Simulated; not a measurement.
Reactions of boron trichloride, BCl$_{3}$.

Isolated molecules relaxed with PBE0-D4/def2-TZVP; ΔE leaves out vibrations. CBS: MP2 limit from def2 TZ/QZ plus the TZ coupled-cluster correction, frozen cores. This one scheme is used for every species. Functionals use def2-TZVPP. For Se outer-core shells are correlated without core-valence functions, which leaves a few kJ/mol of doubt a bond. Scalar relativity is left out up to krypton. One conformer a species, not always the lowest.

```csv
reaction,CCSD(T)/CBS(def2) (kcal/mol)
boron trichloride + H₂Se → `ClB(Cl)[SeH]` + HCl,?
boron trichloride + `B1CN1` → `ClB(Cl)B1CN1` + HCl,17.1
boron trichloride + CH₃NH₂ → `CNB(Cl)Cl` + HCl,-15.2
boron trichloride + `C[SiH2][SiH](O)F` → `CB(Cl)Cl` + `O[SiH](F)[SiH2]Cl`,-8.0
```

Task: Fill in the missing values. (Estimate.)

Result: Computed: boron trichloride + H₂Se → `ClB(Cl)[SeH]` + HCl: +2.0 kcal/mol.

Largest T1 diagnostic: 0.014, for `ClB(Cl)B1CN1`.

Wall times of runs on species here: PBE0-D4/def2-TZVP vibrational analysis (11 runs), 1.5 s to 4.6 min each. They ran on 2 to 4 threads of various AMD EPYC, Arm Neoverse and Intel Xeon processors (where recorded). Some shared hosts; development build.
